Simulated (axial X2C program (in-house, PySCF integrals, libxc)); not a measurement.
**Levels of CnF by electron attachment to CnF⁺ (EOM-EA-CCSD)**

Calculated with an axial X2C code built on PySCF integrals: two-component X2C with atomic mean-field Coulomb and Gaunt terms, Gaussian nuclei, basis Cn dyall-acv3z, F dyall-av3z with contracted cores.

R = 1.996 Å (0.960 times 2.079 Å, the PBE0 minimum at charge 0 for the lowest determinant).

Levels of CnF obtained by attaching an electron to CnF⁺:

```json
{"Ω": "1/2", "binding energy (eV)": "10.863", "above lowest (cm⁻¹)": "0", "attached spinor": "26% Cn dσ, 23% F pσ, 22% Cn sσ", "one-particle weight": "0.96"}
{"Ω": "1/2", "binding energy (eV)": "5.964", "above lowest (cm⁻¹)": "39514", "attached spinor": "76% Cn pπ, 6% Cn pσ", "one-particle weight": "0.97"}
{"Ω": "3/2", "binding energy (eV)": "4.078", "above lowest (cm⁻¹)": "54725", "attached spinor": "87% Cn pπ, 9% F pπ", "one-particle weight": "0.95"}
{"Ω": "1/2", "binding energy (eV)": "3.373", "above lowest (cm⁻¹)": "60414", "attached spinor": "66% Cn pσ, 9% Cn pπ, 7% Cn dσ", "one-particle weight": "0.96"}
{"Ω": "1/2", "binding energy (eV)": "2.692", "above lowest (cm⁻¹)": "65904", "attached spinor": "87% Cn sσ", "one-particle weight": "0.99"}
```

This point took 51 s on 1 thread of Intel(R) Xeon(R) Processor @ 2.30GHz, with other jobs on the host.

Reference electrons by ω block (each with its −ω partner): 1/2: 32, 3/2: 18, 5/2: 8, 7/2: 2. 18 electrons of CnF⁺ correlated (inner shells frozen), 92 natural virtual spinors (a truncated set); levels can be off by some tenths of an eV. Roots sought by Ω: (1/2: 5, 3/2: 4, 5/2: 2, 7/2: 1); the list ends where they run out and leaves out roots under 60 % one-particle weight. The solver can skip a root, and states that need a further excitation, which the method places far too high, are missing though they may lie low or lowest. T1 of the reference 0.030 (Lee–Taylor). The reference was not checked to be the lowest state of its species. Number of frozen shells: Cn 6 s, 5 p, 3 d, 2 f; F 1 s. Large amplitudes in the reference (orbital relaxation or multireference character) lower the reliability.
